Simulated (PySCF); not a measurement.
Members of one series of related molecules.

All values: wB97X-D/def2-SVPD (PySCF) at GFN2-xTB geometries, gas phase, one conformer each. Core orbitals are frozen in the response; Δα² is half the sum of the squared differences of the principal polarisabilities.

Problem. Rank by dipole moment, lowest first.
A. `[F:1][CH:2]([F:3])[O:4][C@@H:5]1[O:6][C@@H:7]1[F:8]` with F1–C2–O4–C5 108°, C2–O4–C5–O6 26°
B. `[CH3:1][C@@H:2]1[O:3][C@H:4]1[O:5][CH:6]([F:7])[F:8]` with O3–C4–O5–C6 -64°, C4–O5–C6–F7 166°
C. `[N:1]#[C:2][C@@H:3]1[O:4][C@@H:5]1[O:6][CH:7]([F:8])[F:9]` with O4–C5–O6–C7 166°, C5–O6–C7–F8 -179°
D. `[O:1]=[CH:2][O:3][C@@H:4]1[O:5][C@@H:6]1[O:7][CH:8]([F:9])[F:10]` with O1–C2–O3–C4 -1°, C2–O3–C4–O5 -142°, O5–C6–O7–C8 -25°, C6–O7–C8–F9 -104°
E. `[F:1][CH:2]([F:3])[O:4][C@@H:5]1[O:6][C@@H:7]1[O:8][SiH3:9]` with F1–C2–O4–C5 172°, C2–O4–C5–O6 -64°, O6–C7–O8–Si9 -10°
F. `[F:1][CH:2]([F:3])[O:4][C@@H:5]1[O:6][C@@H:7]1[CH:8]([F:9])[F:10]` with F1–C2–O4–C5 -72°, C2–O4–C5–O6 -75°, O6–C7–C8–F9 -150°

Solution. D (1.24 D), E (1.73 D), F (1.92 D), B (3.14 D), A (3.41 D), C (5.30 D).

Problem. Rank by HOMO–LUMO gap, highest first.
A. `C[C@@H]1O[C@H]1OC(F)F`
B. `FC(F)O[C@@H]1O[C@@H]1O[SiH3]`
C. `N#C[C@@H]1O[C@@H]1OC(F)F`
D. `O=CO[C@@H]1O[C@@H]1OC(F)F`
E. `FC(F)O[C@@H]1O[C@@H]1F`
F. `FC(F)O[C@@H]1O[C@@H]1C(F)F`

Solution. F (13.55 eV), A (13.08 eV), E (12.90 eV), C (12.21 eV), B (12.02 eV), D (11.69 eV).

All values together:

```csv
SMILES,formula,μ (D),HOMO (eV),LUMO (eV),α (Å³),Δα (Å³),electrons,α per electron (Å³)
O=CO[C@@H]1O[C@@H]1OC(F)F,C4H4F2O4,1.24,-10.58,1.11,9.21,3.60,78,0.118
FC(F)O[C@@H]1O[C@@H]1C(F)F,C4H4F4O2,1.92,-11.32,2.23,8.57,2.55,80,0.107
FC(F)O[C@@H]1O[C@@H]1O[SiH3],C3H6F2O3Si,1.73,-10.08,1.94,10.58,2.56,80,0.132
N#C[C@@H]1O[C@@H]1OC(F)F,C4H3F2NO2,5.30,-11.01,1.20,8.76,2.95,68,0.129
FC(F)O[C@@H]1O[C@@H]1F,C3H3F3O2,3.41,-10.73,2.16,6.64,1.60,64,0.104
C[C@@H]1O[C@H]1OC(F)F,C4H6F2O2,3.14,-10.73,2.35,8.44,3.07,64,0.132
```

Conformers: `[O:1]=[CH:2][O:3][C@@H:4]1[O:5][C@@H:6]1[O:7][CH:8]([F:9])[F:10]` with O1–C2–O3–C4 -1°, C2–O3–C4–O5 -142°, O5–C6–O7–C8 -25°, C6–O7–C8–F9 -104°; `[F:1][CH:2]([F:3])[O:4][C@@H:5]1[O:6][C@@H:7]1[CH:8]([F:9])[F:10]` with F1–C2–O4–C5 -72°, C2–O4–C5–O6 -75°, O6–C7–C8–F9 -150°; `[F:1][CH:2]([F:3])[O:4][C@@H:5]1[O:6][C@@H:7]1[O:8][SiH3:9]` with F1–C2–O4–C5 172°, C2–O4–C5–O6 -64°, O6–C7–O8–Si9 -10°; `[N:1]#[C:2][C@@H:3]1[O:4][C@@H:5]1[O:6][CH:7]([F:8])[F:9]` with O4–C5–O6–C7 166°, C5–O6–C7–F8 -179°; `[F:1][CH:2]([F:3])[O:4][C@@H:5]1[O:6][C@@H:7]1[F:8]` with F1–C2–O4–C5 108°, C2–O4–C5–O6 26°; `[CH3:1][C@@H:2]1[O:3][C@H:4]1[O:5][CH:6]([F:7])[F:8]` with O3–C4–O5–C6 -64°, C4–O5–C6–F7 166°.

Problem. How closely does the mean polarisability follow the number of electrons in this set?

Solution. The correlation coefficient is 0.71; α per electron runs from 0.104 to 0.132 Å³.

Cost: 6 timed runs behind this (TDDFT wB97X-D/def2-SVPD; inputs of 11 to 15 atoms) needed 76 s to 2.5 min of wall time each (median 89 s), on one thread of Arm Neoverse N1 or Arm Neoverse V1. The hosts were shared with other jobs.
